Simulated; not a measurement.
All numbers were calculated with an electronic-structure code.

C₂H₇AlSi (`C[SiH]1[CH2][AlH]1`) at its PBE0-D4/def2-TZVP geometry, where that method's forces vanish. Charge 0, multiplicity 1.

```csv
atom,x (Å),y (Å),z (Å)
C1,-0.983,-0.384,1.575
Si2,0.244,0.441,0.422
C3,0.864,-0.486,-1.130
Al4,0.186,1.236,-1.766
H5,-0.499,-1.194,2.128
H6,-1.824,-0.800,1.016
H7,-1.378,0.336,2.296
H8,1.408,0.967,1.196
H9,1.844,-0.958,-1.165
H10,0.105,-1.215,-1.459
H11,0.032,2.055,-3.113
```

Question: For each bond, give half the difference of the two atoms' forces along it (eV/Å; positive pushes the atoms apart) under PBE-D4, r2SCAN-D4, B3LYP-D4, ωB97M-V in def2-TZVPP. (Estimate.)

Answer: The calculation gave: 
| bond | length (Å) | PBE-D4 | r2SCAN-D4 | B3LYP-D4 | ωB97M-V |
| --- | --- | --- | --- | --- | --- |
| C1–Si2 | 1.875 | -0.02 | 0.01 | 0.09 | 0.07 |
| C1–H5 | 1.094 | 0.11 | -0.01 | -0.04 | -0.06 |
| C1–H6 | 1.092 | 0.11 | -0.01 | -0.04 | -0.04 |
| C1–H7 | 1.092 | 0.11 | -0.02 | -0.05 | -0.04 |
| Si2–C3 | 1.911 | 0.07 | 0.03 | 0.10 | 0.01 |
| Si2–Al4 | 2.329 | 0.06 | 0.02 | 0.10 | 0.03 |
| Si2–H8 | 1.493 | 0.07 | -0.02 | -0.12 | -0.12 |
| C3–Al4 | 1.957 | 0.07 | 0.01 | 0.12 | 0.04 |
| C3–H9 | 1.089 | 0.09 | -0.01 | -0.07 | -0.06 |
| C3–H10 | 1.102 | 0.11 | 0.00 | -0.08 | -0.04 |
| Al4–H11 | 1.584 | 0.01 | -0.02 | -0.13 | -0.14 |

B3LYP here is the variant with VWN-RPA as its local correlation; programs differ in this.

Wall times of runs on this molecule (11 atoms): PBE-D4/def2-TZVPP single point, 2.9 s; PBE0-D4/def2-TZVPP single point, 3.2 s; B3LYP-D4/def2-TZVPP single point, 5.5 s; B97M-V/def2-TZVPP single point, 9 s; PBE0-D4/def2-TZVP relaxation, 51 s; PBE0-D4/def2-TZVP vibrational analysis, 2.3 min. They ran on 2 threads of AMD EPYC 9B14. The hosts were shared, and the program was a development build.
